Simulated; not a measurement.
Polarisability of the einsteinium ion Es+, [Rn] 5f11 7s1, at imaginary frequency. All-electron calculation, scalar-relativistic Kohn-Sham, PBE, spin-polarised, spherical densities, finite nucleus; open shells are filled with parallel spins first (spin-orbit coupling, left out, can overturn this in heavy ions); Fermi nuclear charge, rms radius 5.85 fm (estimated from 0.836 A^(1/3) + 0.57 fm). Program: a radial shooting solver on a logarithmic mesh with Libxc functionals. Response by self-consistent Sternheimer equations with the Hartree and adiabatic LDA kernel, the relativistic mass of each level held fixed and spin-orbit coupling left out.

| w (hartree) | alpha1(iw) (bohr^3) |
|---|---|
| 0.00266 | 50.11 |
| 0.0143 | 49.82 |
| 0.0360 | 48.26 |
| 0.0697 | 43.94 |
| 0.118 | 36.25 |
| 0.186 | 26.99 |
| 0.280 | 18.93 |
| 0.413 | 13.18 |
| 0.605 | 9.344 |
| 0.892 | 6.622 |
| 1.35 | 4.473 |
| 2.12 | 2.723 |
| 3.59 | 1.399 |
| 6.94 | 0.5379 |
| 17.5 | 0.1199 |

Static values: alpha1 = 50.12 bohr^3 (7.427 angstrom^3; uncoupled 81.97). C6 = 440.2, triple-dipole C9 = 14490 atomic units. One-pole (London) frequency 4 C6 / (3 alpha1^2) = 0.234 hartree, against 0.361 for minus the highest occupied eigenvalue.

The run behind this took 2.2 s of wall time on one thread (processor not recorded).
